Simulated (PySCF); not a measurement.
Isomers of C7H8FN, from PySCF, PBE0-D3(BJ)/def2-SVP geometry optimisation, gas phase. One conformer each, no zero-point energy, no frequencies.

Problem. Which is lowest in electronic energy at this level?
A. 4-fluoro-2-methylaniline, `Cc1cc(F)ccc1N`: A = 3047, B = 1285, C = 909.8 MHz, dipole 3.24 D
B. `[NH2:1][CH2:2][c:3]1[cH:4][cH:5][cH:6][cH:7][c:8]1[F:9]` with H–N1–C2–C3 -59° and 60°, N1–C2–C3–C4 -1°: A = 2477, B = 1467, C = 931.2 MHz, dipole 1.92 D
C. `[NH2:1][CH2:2][c:3]1[cH:4][cH:5][cH:6][c:7]([F:8])[cH:9]1` with H–N1–C2–C3 -58° and 58°, N1–C2–C3–C4 -89°: A = 2971, B = 1132, C = 874.3 MHz, dipole 1.27 D
D. `[NH2:1][CH2:2][c:3]1[cH:4][cH:5][c:6]([F:7])[cH:8][cH:9]1` with H–N1–C2–C3 58° and -58°, N1–C2–C3–C4 89°: A = 4504, B = 926.5, C = 820.5 MHz, dipole 0.38 D
E. `[CH3:1]/[CH:2]=[C:3]([C:4]#[N:5])/[CH:6]=[C:7](/[CH3:8])[F:9]` with C2–C3–C6–C7 180°: A = 3037, B = 992.0, C = 754.8 MHz, dipole 5.04 D
F. `[CH:1]#[C:2][C@@H:3]1[CH2:4][C@H:5]([F:6])[CH2:7][CH:8]=[N:9]1` with C2–C3–C4–C5 -172°, C3–C4–C5–F6 180°, C4–C5–C7–C8 -43°, C5–C7–C8–N9 14°: A = 3072, B = 1138, C = 879.2 MHz, dipole 0.92 D
G. `[CH3:1][NH:2][c:3]1[cH:4][cH:5][c:6]([F:7])[cH:8][cH:9]1` with C1–N2–C3–C4 -12° (4-fluoro-N-methylaniline): A = 4834, B = 953.0, C = 801.1 MHz, dipole 3.37 D

Solution. A. That is 4-fluoro-2-methylaniline, `Cc1cc(F)ccc1N`, 8.1 kcal/mol below the next.

| SMILES | mapped SMILES | E (Eh) | relative (kcal/mol) | relative (kJ/mol) | dipole (D) |
| --- | --- | --- | --- | --- | --- |
| Cc1cc(F)ccc1N | [CH3:1][c:2]1[cH:3][c:4]([F:5])[cH:6][cH:7][c:8]1[NH2:9] | -425.38738 | 0.0 | 0.0 | 3.24 |
| CNc1ccc(F)cc1 | [CH3:1][NH:2][c:3]1[cH:4][cH:5][c:6]([F:7])[cH:8][cH:9]1 | -425.37450 | 8.1 | 33.8 | 3.37 |
| NCc1ccccc1F | [NH2:1][CH2:2][c:3]1[cH:4][cH:5][cH:6][cH:7][c:8]1[F:9] | -425.37440 | 8.1 | 34.1 | 1.92 |
| NCc1cccc(F)c1 | [NH2:1][CH2:2][c:3]1[cH:4][cH:5][cH:6][c:7]([F:8])[cH:9]1 | -425.37264 | 9.2 | 38.7 | 1.27 |
| NCc1ccc(F)cc1 | [NH2:1][CH2:2][c:3]1[cH:4][cH:5][c:6]([F:7])[cH:8][cH:9]1 | -425.37205 | 9.6 | 40.2 | 0.38 |
| C/C=C(C#N)/C=C(/C)F | [CH3:1]/[CH:2]=[C:3]([C:4]#[N:5])/[CH:6]=[C:7](/[CH3:8])[F:9] | -425.32078 | 41.8 | 174.9 | 5.04 |
| C#C[C@@H]1C[C@H](F)CC=N1 | [CH:1]#[C:2][C@@H:3]1[CH2:4][C@H:5]([F:6])[CH2:7][CH:8]=[N:9]1 | -425.27871 | 68.2 | 285.3 | 0.92 |

As drawn, the lowest has an aromatic ring and an N–H bond, which the highest lacks; the highest has a C≡C bond and a C=N bond, which the lowest lacks.

Time and hardware: 7 timed runs behind this (PBE0-D3(BJ)/def2-SVP geometry optimisation; inputs of 17 atoms) took 84 s to 2.9 min of wall time each (median 2.2 min), on one thread of Arm Neoverse V1 (where recorded). Some hosts were shared with other jobs.
